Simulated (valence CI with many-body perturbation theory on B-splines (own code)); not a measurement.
## Level structure of Og86+

Computed by relativistic CI+MBPT: four valence electrons over a frozen Dirac-Fock core [Ar] 3d10, a basis of 11 s, 11 p, 10 d, 8 f, 5 g, 2 h functions for each j, with the one-electron correlation potential Σ1 (screened to all orders), the two-electron term Σ2, the three-electron term Σ3, Breit, model QED; selected single and double excitations, second order for the rest, scaled by the run's own slope (own B-spline code, finite nucleus).

The last digits are not significant, and no measured levels were compared; by estimate large intervals hold to a few tenths of a per cent, small ones and those within an open d or f shell to about a per cent. Among the levels kept, up to 260 cm⁻¹ of a level comes from second order outside the variational space, and about a tenth of that is noise between levels of different J, which matters for small intervals. The list stops below the first excitations out of the core. The start configuration was taken from a lighter ion of the sequence.

Levels 46 to 76 of 76, with energies above the lowest level, (4s^2 4p1/2^2) J=0. "Leading %" is the weight of the configuration and term that name the level; weights of strongly mixed levels are sums over their largest components and can fall short, so below about 35 % the name and the second component can differ from the true leading terms, or belong to a minority configuration. In the jj column 3d3/2^4 stands for four electrons in 3d with j = 3/2. Lifetimes count E1, E2, E3, M1 and M2 decay at the calculated energies, and are blank where another channel may lead or the interval is too uncertain; long ones can be off by a factor of two.

```tsv
No.	Configuration	Term	J	E (eV)	Leading %	Lifetime	Second component	Leading jj
46	4s4p²4d	³D	2	3193.1	31	11.4 fs	17 % 4s4p²4d ⁵P	4s 4p1/2 4p3/2 4d3/2 (96 %)
47	4s4p²4d	³D	1	3194.2	33	14.0 fs	25 % 4s4p²4d ⁵P	4s 4p1/2 4p3/2 4d3/2 (100 %)
48	4s4p²4d	³D	3	3194.5	26	13.9 fs	18 % 4s4p²4d ³G	4s 4p1/2 4p3/2 4d3/2 (99 %)
49	4s²4p4d	³D°	3	3203.9	68	175 fs	30 % 4s²4p4d ¹F°	4s^2 4p3/2 4d5/2 (99 %)
50	4s²4p4d	¹P°	1	3211.2	61	258 fs	27 % 4s²4p4d ³P°	4s^2 4p3/2 4d5/2 (99 %)
51	4s4p²4d	³D	1	3218.8	35	7.16 fs	28 % 4s4p²4d ¹P	4s 4p1/2 4p3/2 4d3/2 (99 %)
52	4s4p²4d	³F	2	3220.7	30	7.29 fs	19 % 4s4p²4d ¹D	4s 4p1/2 4p3/2 4d3/2 (92 %)
53	4s4p²4d	³P	0	3224.0	69	7.86 fs	18 % 4s4p²4d ¹S	4s 4p1/2 4p3/2 4d3/2 (87 %)
54	4s²4d²	³F	2	3308.3	63	6.29 fs	25 % 4s²4d² ¹D	4s^2 4d3/2^2 (92 %)
55	4s²4d²	³P	0	3326.8	58	6.26 fs	34 % 4s²4d² ¹S	4s^2 4d3/2^2 (92 %)
56	4s4p²4d	⁵D	4	3363.7	46	2.04 ps	34 % 4s4p²4d ⁵F	4s 4p1/2 4p3/2 4d5/2 (100 %)
57	4s4p²4d	³G	5	3383.6	65	18.0 ps	35 % 4s4p²4d ⁵F	4s 4p1/2 4p3/2 4d5/2 (99 %)
58	4s4p²4d	³P	2	3384.3	35	91.7 fs	17 % 4s4p²4d ⁵P	4s 4p1/2 4p3/2 4d5/2 (99 %)
59	4s4p²4d	³F	3	3394.9	39	207 fs	30 % 4s4p²4d ⁵P	4s 4p1/2 4p3/2 4d5/2 (99 %)
60	4s4p²4d	³D	3	3402.7	62	80.1 fs	10 % 4s4p²4d ⁵D	4s 4p1/2 4p3/2 4d5/2 (99 %)
61	4s4p²4d	³P	1	3405.4	32	241 fs	29 % 4s4p²4d ³D	4s 4p1/2 4p3/2 4d5/2 (99 %)
62	4s4p²4d	³F	4	3407.5	38	81.8 fs	37 % 4s4p²4d ¹G	4s 4p1/2 4p3/2 4d5/2 (97 %)
63	4p³4d	³D°	2	3407.8	30	43.2 fs	18 % 4p³4d ³F°	4p1/2^2 4p3/2 4d3/2 (93 %)
64	4s4p²4d	¹D	2	3409.8	33	73.4 fs	16 % 4s4p²4d ³F	4s 4p1/2 4p3/2 4d5/2 (98 %)
65	4s4p²4d	³D	3	3414.7	42	17.3 fs	25 % 4s4p²4d ³F	4s 4p1/2 4p3/2 4d5/2 (98 %)
66	4p³4d	³P°	0	3414.7	62	36.2 fs	22 % 4p³4d ⁵D°	4p1/2^2 4p3/2 4d3/2 (94 %)
67	4s4p²4d	³F	4	3419.0	63	29.6 fs	22 % 4s4p²4d ³G	4s 4p1/2 4p3/2 4d5/2 (96 %)
68	4p³4d	³D°	1	3419.8	35	30.2 fs	27 % 4p³4d ³P°	4p1/2^2 4p3/2 4d3/2 (97 %)
69	4p³4d	³F°	3	3420.9	27	23.6 fs	22 % 4p³4d ³G°	4p1/2^2 4p3/2 4d3/2 (98 %)
70	4s4p²4d	³D	1	3420.9	36	37.1 fs	23 % 4s4p²4d ¹P	4s 4p1/2 4p3/2 4d5/2 (97 %)
71	4s4p²4d	³S	1	3433.1	29	44.4 fs	24 % 4s4p²4d ¹P	4s 4p1/2 4p3/2 4d5/2 (98 %)
72	4s4p²4d	³P	0	3433.2	54	145 fs	41 % 4s4p²4d ¹S	4s 4p1/2 4p3/2 4d5/2 (97 %)
73	4s4p²4d	³D	2	3435.5	39	22.3 fs	26 % 4s4p²4d ¹D	4s 4p1/2 4p3/2 4d5/2 (96 %)
74	4s4p²4d	¹F	3	3437.2	46	22.3 fs	26 % 4s4p²4d ³F	4s 4p1/2 4p3/2 4d5/2 (96 %)
75	4s4p²4d	³P	2	3440.0	44	18.5 fs	17 % 4s4p²4d ³F	4s 4p1/2 4p3/2 4d5/2 (98 %)
76	4s4p4d²	⁵G°	2	3473.2	51	39.5 fs	35 % 4s4p4d² ³F°	4s 4p1/2 4d3/2^2 (97 %)
```

Timing: the calculation behind this took 67 s on one thread of AMD EPYC 9R45 (Zen 5). The host was shared with other jobs, which can slow a run.
